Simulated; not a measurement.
The structure below was handed to an optimiser as a first guess. AsH2, start shape: linear.

```xyz
3

As     0.0000     0.0000     0.0000
H      0.0000     0.0000     1.4552
H      0.0000     0.0000    -1.4552
```
Charge 0, spin multiplicity 2.

Where does a relaxation with PBE-D3(BJ)/def2-TZVP, unrestricted take it?

After 3 energy evaluations the energy has fallen by 0.22 kJ/mol and the intended bonds are there, in a shape that is linear. The end point (D∞h): saddle of order 2, 1789i, 1214i cm⁻¹. The lowest imaginary mode moves mainly H2, H3. The symmetry of the start probably held the run here.
Displaced along the imaginary mode, the structure relaxes by a further 308.5 kJ/mol and now the bonds are those of the previous point, in a shape that is bent, 90° (now against before: As–H 1.54 against 1.47 Å; sorted bond angles differing by up to 90°). The end point (C2v): minimum.

Final distances As1–H2 1.541 Å, As1–H3 1.541 Å; angles at As1 90°.

At the end point <S²> = 0.75. At the first point: This linear structure has bending modes that are not degenerate, as happens for one component of a Π or Δ state; one real determinant describes such a state only in part. At the first point: The multiplicity was held at 2; other spin states were not compared, and one may lie lower. Bonds are judged by distance (1.2 times the sum of covalent radii, 1.32 for bridging hydrogen, 1.5 where pieces are held stiffly; atoms across a flat four-ring of two O, N, S or halogen bridges, and doubly bridged s-block atoms, are not joined).
